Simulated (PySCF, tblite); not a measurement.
Isomers of C6H14NP. All values are computed: GFN2-xTB (tblite) harmonic vibrations without scaling, gas phase. Errors from tens to a few hundred cm⁻¹ against measured bands are possible. One conformer each.

Electronic energies: PBE0/pcSseg-1 single points on the GFN2-xTB geometries (PySCF, gas phase).

| SMILES | electronic energy, lowest = 0 (kcal/mol) |
| --- | --- |
| NP1CCCCCC1 | 0.0 |
| CN=[P@@]1(C)CC[C@@H]1C | 30.2 |
| C=CCP(C)N(C)C | 30.7 |
| C/C=P\N(CC)CC | 26.8 |
| CC/C=P/CN(C)C | 36.5 |
| C=CP(CC)N(C)C | 27.0 |
| C=C(C)P(CC)NC | 23.2 |
| C=CP(C)CN(C)C | 34.6 |

Task: How do GFN2-xTB zero-point energies change the relative energies?

Result: 
```
                SMILES  ZPE (kcal/mol)  of it from modes above 1550 cm⁻¹  electronic (kcal/mol)  with ZPE, lowest = 0 (kcal/mol)  lowest mode (cm⁻¹)  rings
            NP1CCCCCC1           121.7                              60.3                    0.0                              0.0                 127      1
         C=C(C)P(CC)NC           118.2                              63.1                   23.2                             19.6                  53      0
         C/C=P\N(CC)CC           119.5                              59.9                   26.8                             24.6                  51      0
         C=CP(CC)N(C)C           117.7                              62.2                   27.0                             23.0                  78      0
CN=[P@@]1(C)CC[C@@H]1C           118.0                              59.7                   30.2                             26.5                  89      1
         C=CCP(C)N(C)C           117.5                              62.5                   30.7                             26.5                  47      0
         C=CP(C)CN(C)C           117.2                              61.9                   34.6                             30.1                  47      0
         CC/C=P/CN(C)C           118.9                              59.2                   36.5                             33.7                  37      0
```

The zero-point energies span 4.5 kcal/mol, from `C=CP(C)CN(C)C` to `NP1CCCCCC1`. The lowest isomer stays, but the order above it changes.

Task: And how do the electronic energies of GFN2-xTB itself compare?

Result: `NP1CCCCCC1` 0.0; `C=C(C)P(CC)NC` 27.6; `C/C=P\N(CC)CC` 22.8; `C=CP(CC)N(C)C` 30.2; `CN=[P@@]1(C)CC[C@@H]1C` 23.9; `C=CCP(C)N(C)C` 28.4; `C=CP(C)CN(C)C` 39.9; `CC/C=P/CN(C)C` 36.8 kcal/mol, lowest = 0. Against the energies above, taken from the same isomer `NP1CCCCCC1`, the largest difference is 6.3 kcal/mol.

Task: What do entropy and thermal enthalpy add at 298.15 K and 1 bar (rigid rotor, harmonic oscillator, one conformer each)?

Result: 
| SMILES | point group | symmetry number | S (cal/(mol K)) | H − H(0) (kcal/mol) | ZPE + H − H(0) − TS (kcal/mol) |
| --- | --- | --- | --- | --- | --- |
| NP1CCCCCC1 | C1 | 1 | 91.1 | 6.30 | 100.8 |
| C=C(C)P(CC)NC | C1 | 1 | 105.4 | 7.96 | 94.7 |
| C/C=P\N(CC)CC | C1 | 1 | 103.6 | 7.61 | 96.2 |
| C=CP(CC)N(C)C | C1 | 1 | 103.8 | 7.90 | 94.7 |
| CN=[P@@]1(C)CC[C@@H]1C | C1 | 1 | 101.1 | 7.54 | 95.4 |
| C=CCP(C)N(C)C | C1 | 1 | 104.7 | 7.82 | 94.1 |
| C=CP(C)CN(C)C | C1 | 1 | 104.0 | 7.76 | 94.0 |
| CC/C=P/CN(C)C | C1 | 1 | 104.0 | 7.54 | 95.5 |

Wall times with 22 atoms in the input, where recorded: PBE0/pcSseg-1 NMR shielding in PySCF (8 runs), 38 s to 3.4 min each. They ran on one thread of Arm Neoverse V2 or Intel Xeon Platinum 8375C (where recorded). Each time covers all that its run computed. Some hosts were shared with other jobs.
